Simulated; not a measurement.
Gas-phase electronic energies from the program, PBE0-D4/def2-TZVP geometries. CBS: MP2 limit from def2 TZ/QZ plus the TZ coupled-cluster correction, frozen cores. DFT in def2-TZVPP. B3LYP here is the variant with VWN-RPA as its local correlation; programs differ in this. For Br outer-core shells are correlated without core-valence functions, which leaves a few kJ/mol of doubt a bond. Scalar relativity is left out up to krypton. Each species was taken in one conformer, which may not be the lowest.

`[OH][Zn][CH2]Br` + silanol → `[OH][Zn][O][SiH3]` + `CBr`  (ligand exchange at a Zn–C bond)

Question: Is it downhill or uphill in electronic energy at CCSD(T)/CBS, and by how much? (Estimate.)

Answer: Computed: Downhill: ΔE = -71.1 kJ/mol.

Question: What do these levels give: revPBE-D4, B3LYP-D4, BLYP, B3LYP, BHLYP, MP2/CBS(def2)? (An estimate is asked.)

Answer: The calculation gave: revPBE-D4 -57.4, B3LYP-D4 -68.7, BLYP -65.9, B3LYP -69.7, BHLYP -77.7, MP2/CBS(def2) -70.0 kJ/mol.

Largest T1 diagnostic among the species: 0.016.

From PBE to PBE0 (25 % exact exchange), in def2-TZVPP and without D4, ΔE moves by −5.8 kJ/mol. At CCSD(T), def2-SVP lies −15.7 kJ/mol from the extrapolated value and def2-TZVPP −1.4 kJ/mol. Leaving LDA and LC-ωPBE aside and taking each functional with its dispersion term where it has one, the values, not all of them listed here, spread over 19.9 kJ/mol, from BHLYP-D4 to PBE-D4. LDA lies +4.6 kJ/mol from PBE without D4.

Wall-clock times of runs on species here (5 to 8 atoms): CCSD(T)/def2-SVP single point (2 runs), 0.4 to 1.2 s each on 2 threads; PBE0-D4/def2-TZVPP single point (4 runs), 1 to 3.7 s each on 2 to 4 threads; B3LYP-D4/def2-TZVPP single point (4 runs), 1.2 to 5.5 s each on 2 to 4 threads; PBE0-D4/def2-TZVP vibrational analysis (4 runs), 22 s to 2.1 min each on 2 to 4 threads. The processor was Arm Neoverse V2 (where recorded). Some hosts were shared, and the program was a development build.
